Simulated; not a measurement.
Reactions of `[Cl][GaH][Br]`.

Gas-phase electronic energies from the program, PBE0-D4/def2-TZVP geometries. CCSD(T)/CBS is the MP2 limit (def2-TZVPP, def2-QZVPP) plus CCSD(T) − MP2 in def2-TZVPP, frozen cores. This one scheme is used for every species, atoms too. Open shells (•) are unrestricted, without spin–orbit coupling. Spin–orbit coupling would lower the free atoms: a little for Cl; clearly for Br. Bonds to Br, Ga are less sure, by a few kJ/mol each and by 10 to 20 or more in all where they break to atoms, as the def2 sets lack core-valence functions. Scalar relativity is left out up to krypton. One conformer a species, not always the lowest. Close contacts that the SMILES don't draw, and that count in the energies: Ga···F 2.17 Å in `FC([SiH3])[O][GaH][Br]`.

Order these by ΔE at CCSD(T)/CBS, lowest first. (An estimate is asked.)
A. `[Cl][GaH][Br]` → `[Cl][Ga][Br]`• + H•
B. `[Cl][GaH][Br]` + H₂S → `[SH][GaH][Cl]` + HBr
C. `[Cl][GaH][Br]` → Br• + `[Cl][GaH]`•
D. `[Cl][GaH][Br]` + Cl• → `[Cl][Ga][Br]`• + HCl
E. `[Cl][GaH][Br]` + `OC(F)[SiH3]` → `FC([SiH3])[O][GaH][Br]` + HCl
F. `[Cl][GaH][Br]` + dimethylamine → `C[N](C)[GaH][Br]` + HCl
G. `[Cl][GaH][Br]` + `[CH3]`• → `[Cl][Ga][Br]`• + CH₄
H. `[Cl][GaH][Br]` + HCl → `[Cl][GaH][Cl]` + HBr

G (-29.1 kcal/mol), D (-23.9 kcal/mol), H (+2.7 kcal/mol), B (+8.1 kcal/mol), E (+11.8 kcal/mol), F (+14.3 kcal/mol), A (+83.8 kcal/mol), C (+98.2 kcal/mol).

Largest T1 diagnostic: 0.015, for `[Cl][GaH]`•.

Wall times of runs on species here (2 to 12 atoms): PBE0-D4/def2-TZVPP single point (14 runs), 0.2 to 13 s each on 2 threads, plus one NVIDIA H100 GPU for 2 of the runs; PBE0-D4/def2-TZVP vibrational analysis (13 runs), 1.5 s to 2.2 min each on 2 threads, plus one NVIDIA H100 GPU for one of the runs. They ran on AMD EPYC 7R13 or Arm Neoverse V1 (where recorded). Some hosts and some GPUs were shared, and the program was a development build.
